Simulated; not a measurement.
Born–Oppenheimer molecular dynamics of BClH₆N₂ (10 atoms, charge 0, multiplicity 1). It starts at the highest image of a converged band. Of that band: The profile has 2 maxima (images 3, 5) with wells between them (image 4): this band takes more than one step, which may be the mechanism or a detour left from its start path. A structure lower than the first end lies on the path between it and the top, so the climb from that side starts below the end, which may itself be a saddle point or a shallow side well. Neighbouring images differ by up to 1.9 eV, so the band resolves the path poorly. A vibrational analysis at the climbing image gives one clearly imaginary mode, 712i cm⁻¹: a first-order saddle point.

Computed with an electronic-structure code, RKS BLYP-D4/def2-SVPD.

- ensemble: NVE (velocity Verlet)
- time step: 0.5 fs
- steps asked: 200
- starting velocities drawn for: 300 K
- seed: 8341

First frame:

```xyz
10
Properties=species:S:1:pos:R:3
B -0.033 0.230 -0.116
H 0.132 -0.170 1.253
N 1.245 0.019 -0.694
H 1.376 0.169 -1.693
H 2.109 0.102 -0.164
N -1.289 -0.104 -0.680
H -2.156 0.359 -0.424
H -1.378 -0.818 -1.399
Cl -0.391 2.385 0.785
H 0.000 0.728 1.303
```

(1) How far do the bonds stretch over the last three quarters of this one trajectory? (Pairs bonded in most of those frames.)

## Answers

(1) 
```csv
bond,mean (Å),spread (Å),shortest,longest
B1–N3,1.441,0.050,1.37,1.52
B1–N6,1.419,0.045,1.34,1.52
B1–Cl9,1.930,0.191,1.70,2.29
H2–H10,0.768,0.012,0.75,0.80
N3–H4,1.028,0.022,0.99,1.07
N3–H5,1.025,0.027,0.98,1.07
N6–H7,1.021,0.022,0.98,1.06
N6–H8,1.026,0.036,0.97,1.08
```

Mean temperature of the second half: 1295 K. The conserved energy stayed within 0.37 meV per atom of its start (net change 0.078 meV per atom), so the integration is sound. The kinetic energy rose, since the run started high on the potential surface and went downhill. It ends in pieces (BClH4N2 + H2), so much of that is their flight and rotation, not heat. A run of 0.1 ps of so small a system gives no equilibrium averages. The orbitals stay closed-shell, which can raise the energy where a bond breaks towards radicals; this wasn't checked here.

The run took 3.6 min on 4 threads of Arm Neoverse V2, on a shared host, peak memory 0.17 GiB.
